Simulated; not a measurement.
A set of 12 reactions (hydrolysis), with CCSD(T)/CBS values in kJ/mol:

```
                                                  reaction      ΔE
          `C#[C][AlH][OH]` + H₂O → `[OH][AlH][OH]` + `C#C`   -71.9
                 `OB(O)OB(O)O` + H₂O → `OB(O)O` + `OB(O)O`    -7.3
          `O[Si](O)(O)[SeH]` + H₂O → `O[Si](O)(O)O` + H₂Se   -52.8
                         `CC(N)=S` + H₂O → `NC(O)=S` + CH₄   -16.0
                      `COC(=N)Cl` + H₂O → `COC(=N)O` + HCl   -39.3
         `[SiH3][SiH2][SeH]` + H₂O → `O[SiH2][SeH]` + SiH₄   -88.8
`[SiH3]O[CH2][AlH][Cl]` + H₂O → `OCO[SiH3]` + `[AlH2][Cl]`    50.2
    `B[B]([SiH3])[SnH3]` + H₂O → `[OH][SnH3]` + `BB[SiH3]`    18.8
     `F[Si]([SiH3])(Cl)Cl` + H₂O → `O[Si](F)(Cl)Cl` + SiH₄  -110.0
                     `NC[SiH2]F` + H₂O → `OC[SiH2]F` + NH₃    24.0
          `CS[SiH2][GeH3]` + H₂O → `O[SiH2][GeH3]` + CH₃SH   -17.3
                 `O=C(S)[SeH]` + H₂O → `O=C(O)[SeH]` + H₂S   -25.3
```

Isolated molecules relaxed with PBE0-D4/def2-TZVP; ΔE leaves out vibrations. CBS: MP2 limit from def2 TZ/QZ plus the TZ coupled-cluster correction, frozen cores. This one scheme is used for every species. DFT in def2-TZVPP. Elements past krypton have def2 core potentials. For Ge, Se, Sn outer-core shells are correlated without core-valence functions, which leaves a few kJ/mol of doubt a bond. Scalar relativity is left out up to krypton. One conformer a species, not always the lowest.

Problem. Give the mean, mean absolute and largest difference (level minus CCSD(T)/CBS, kJ/mol) for: PBE-D4, PBE0-D4, ωB97M-V, B2PLYP, PBE, r2SCAN, PBE0, MP2/def2-TZVPP, SCS-MP2/def2-TZVPP, CCSD/def2-TZVPP, MP2/def2-QZVPP, SCS-MP2/def2-QZVPP, MP2/CBS(def2), CCSD/CBS(def2). (Best estimate.)

Solution. The program gave:
```
             level  mean  mean absolute  largest
            PBE-D4   3.2            7.6     20.7
           PBE0-D4   0.4            6.8    -13.3
           ωB97M-V  -7.6            7.6    -13.9
            B2PLYP  -9.7            9.7    -16.8
               PBE  -0.7            7.2     17.4
            r2SCAN  -6.6            6.6    -19.9
              PBE0  -3.2            6.7    -15.5
    MP2/def2-TZVPP  -2.5            3.0    -10.2
SCS-MP2/def2-TZVPP  -7.6            7.6    -13.8
   CCSD/def2-TZVPP  -7.9            7.9    -13.5
    MP2/def2-QZVPP   0.2            3.2     -7.7
SCS-MP2/def2-QZVPP  -5.0            5.2    -12.4
     MP2/CBS(def2)   2.2            4.2      6.5
    CCSD/CBS(def2)  -3.2            3.2     -5.7
```

The largest T1 diagnostic in the set is 0.016, for `CC(N)=S` (customary mark 0.02).

CCSD(T)/CBS is a level of theory with its own doubt, and the functionals carry their triple-zeta basis error, so these figures describe this set and don't rank the functionals.

Wall times of runs on species here (2 to 12 atoms): PBE-D4/def2-TZVPP single point (35 runs), 0.2 to 4.8 s each; B97M-V/def2-TZVPP single point (33 runs), 0.55 to 17 s each; wB97M-V/def2-TZVPP single point (35 runs), 0.55 to 21 s each; MP2/def2-QZVPP single point (21 runs), 9.5 to 46 s each; PBE0-D4/def2-TZVP relaxation (35 runs), 0.6 s to 1.9 min each; PBE0-D4/def2-TZVP vibrational analysis (33 runs), 0.8 s to 4.1 min each. They ran on 2 to 4 threads of various AMD EPYC, Arm Neoverse and Intel Xeon processors (where recorded). Some hosts were shared with other jobs. The program was a development build.
